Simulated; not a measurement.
`[CH3][Sb]([CH3])[OH]` + `COB(O)F` → `COB(F)OC` + `[CH3][SbH][OH]`  (substitution at a C–Sb bond)

Isolated molecules relaxed with PBE0-D4/def2-TZVP; ΔE leaves out vibrations. CCSD(T)/CBS adds triple-zeta CCSD(T) − MP2 to the extrapolated MP2 energy (def2 sets, frozen cores). DFT in def2-TZVPP. Elements past krypton have def2 core potentials. For Sb outer-core shells are correlated without core-valence functions, which leaves a few kJ/mol of doubt a bond. Each species was taken in one conformer, which may not be the lowest.

`[CH3][Sb]([CH3])[OH]`:

Cartesian coordinates in Å:
```
C 0.204 -0.451 -1.579
Sb 0.750 -0.736 0.474
C 0.242 1.270 1.033
O -1.025 -1.457 0.974
H 0.857 0.293 -2.041
H -0.829 -0.103 -1.609
H 0.289 -1.390 -2.127
H 0.350 1.401 2.110
H 0.894 1.979 0.519
H -0.795 1.449 0.746
H -0.935 -2.255 1.499
```

`COB(O)F`:

Z-matrix (Å, degrees):
```
C
O 1 1.414
H 1 1.092 2 108.7
H 1 1.092 2 108.8 3 -118.3
H 1 1.091 2 111.8 3 120.8
B 2 1.344 1 122.2 3 -121.5
F 6 1.336 2 117.4 1 -180.0
O 6 1.361 2 122.7 1 0.0
H 8 0.959 6 112.6 2 180.0
```

`COB(F)OC`:

Z-matrix (Å, degrees):
```
C
O 1 1.414
H 1 1.093 2 111.2
H 1 1.090 2 107.4 3 119.5
H 1 1.093 2 111.2 3 -121.1
B 2 1.349 1 120.4 3 60.8
O 6 1.353 2 121.5 1 -0.0
F 6 1.335 2 117.2 1 -180.0
C 7 1.414 6 122.6 2 -180.0
H 9 1.091 7 111.8 6 -0.4
H 9 1.092 7 108.9 6 -121.2
H 9 1.092 7 108.9 6 120.4
```

`[CH3][SbH][OH]`:

```xyz
8

C     1.041    0.360    0.454
Sb   -0.823    0.683   -0.551
O    -1.078   -1.243   -0.921
H     1.241    1.182    1.144
H     1.846    0.297   -0.277
H     0.971   -0.576    1.008
H    -1.711    0.663    0.922
H    -1.487   -1.367   -1.780
```

```
               species  B2PLYP energy (Eh)
`[CH3][Sb]([CH3])[OH]`          -395.64957
             `COB(O)F`          -315.74671
            `COB(F)OC`          -355.01639
      `[CH3][SbH][OH]`          -356.34783
```

**Question.** Work out ΔE.

**Answer.** ΔE = (-355.01639) + (-356.34783) − (-395.64957) − (-315.74671) = 0.03206 Eh = +0.87 eV. CCSD(T)/CBS gives +0.97 eV.

Largest T1 diagnostic among the species: 0.013.

The D4 term adds +0.03 eV with B3LYP and +0.02 eV with PBE0; it sums over pairs of atoms, weighted by their polarisabilities, and B3LYP, whose exchange is more repulsive, gets the larger term. In def2-TZVPP, CCSD(T) changes the Hartree–Fock value by +0.19 eV (the triples alone add +0.02 eV) and MP2 changes it by +0.31 eV.

B3LYP here is the variant with VWN-RPA as its local correlation; programs differ in this.

Wall times of runs on species here (8 to 12 atoms): PBE0-D4/def2-TZVPP single point (4 runs), 2.1 to 6 s each; PBE0-D4/def2-TZVP relaxation (4 runs), 21 to 98 s each; CCSD(T)/def2-TZVPP single point (4 runs), 76 s to 3.6 min each; PBE0-D4/def2-TZVP vibrational analysis (3 runs), 84 s to 3.6 min each. They ran on 2 to 4 threads of Arm Neoverse V2 (where recorded). Some hosts were shared with other jobs. The program was a development build.
